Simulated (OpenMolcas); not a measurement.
**Os4+: ligand-field states by method**

Os4+ with 6 ligands (cyanide (C-bound)) in octahedral coordination (Oh) at 2.01 Å. A charge of +0.333 e stands 2.4 Å behind each ligand. Ligand basis ANO-RCC-VDZP.

```
Program             : OpenMolcas 26.06
Basis               : ANO-RCC-VTZP [8s7p5d3f2g1h]
Scalar Hamiltonian  : DKH2, point nucleus
Active space        : 4 electrons in 5 orbitals (5d)
State averaging     : 2S+1 = 5 even, 5 roots; 2S+1 = 3 even, 45 roots; 2S+1 = 1 even, 50 roots
Spin-orbit coupling : state interaction with AMFI integrals over the reference wave functions
```

I. CASSCF
II. SS-CASPT2, IPEA 0.25 Eh, imaginary shift 0.1 Eh (closed shells correlated: 5s 5p and the ligand valence shells)

Spin-free states (labels of O, the rotations of Oh) in cm-1, each column counted from its own energy of the first state listed:

| State | Degeneracy | I | II |
| --- | --- | --- | --- |
| 3T1 | 3 | 0 | 0 |
| 1T2 | 3 | 7515 | 4200 |
| 1E | 2 | 8470 | 4510 |
| 1A1 | 1 | 18672 | 12540 |
| 5E | 2 | 48231 | 55070 |
| 3E | 2 | 58863 | 59570 |
| 2S+1 = 3 | 3 | 61589 | 62000 |
| 2S+1 = 3 | 3 | 62132 | 62400 |
| 2S+1 = 3 | 1 | 62783 | 62940 |
| 2S+1 = 3 | 1 | 64103 | 64440 |
| 3E | 2 | 64246 | 64370 |

From I to II, I's first state of the same spin (3E) moves from 58863 to 59570 cm-1, by about +700 cm-1.

From I to II, I's first state of another spin (1T2) moves from 7515 to 4200 cm-1, by about -3300 cm-1.

χT at 300 K: I 0.33, II 0.28 cm3 K/mol.

The states above are spin-free; spin-orbit coupling is strong here and shifts and splits them by thousands of cm-1.

Roots that are degenerate in the reference are averaged as groups; the widest CASPT2 spread within a group is 480 cm-1 (the 2-fold group of multiplicity 1 near 129000 cm-1 above the lowest state of its run, II). Shifts and gaps below about the spread of the groups concerned are not significant. Over all roots computed the reference weight is 0.51 to 0.54 in II; a low but even weight reflects the number of correlated electrons. The least metal-like active orbital is 67 % on the metal (Löwdin) and no ligand orbital is active, so the numbers are rough, and ground spin, moment and any spin crossover can be artefacts of this space; highly charged d ions in such sites are as a rule low spin. Ligand-to-metal charge-transfer states are missing. With cyanide B can be far above the real value. With no ligand orbital active B as a rule stays too high, so bands that hang on it stand too high and its fall with covalency is understated. No π* orbital is active, which lowers the field, and the bond length is a model value, so 10Dq can be off either way by tens of per cent, and charge-transfer states below the high d-d states are missing. Without dynamic correlation the repulsion within the d shell is too large (B by tens of per cent), so at a given field states of lower spin stand too high (holds for I). With metal d orbitals alone the field can be off either way by tens of per cent (holds for I). With one d shell and no ligand orbital active, 10Dq can be off by a tenth or more (holds for II). No measured value stands beside these numbers; the geometry was imposed, not optimised, and the real ion may take another.

A state without a sure symmetry label is named by its multiplicity alone.

Timing: of two timed runs behind this (inputs of 13 atoms), the shorter took 4.5 min of wall time and the longer 43 min, on one thread of Arm Neoverse V2. Launch command: `OMP_NUM_THREADS=1 MOLCAS_MEM=2457 MOLCAS_PROJECT=a pymolcas a.inp > a.log`. The hosts were shared with other jobs.
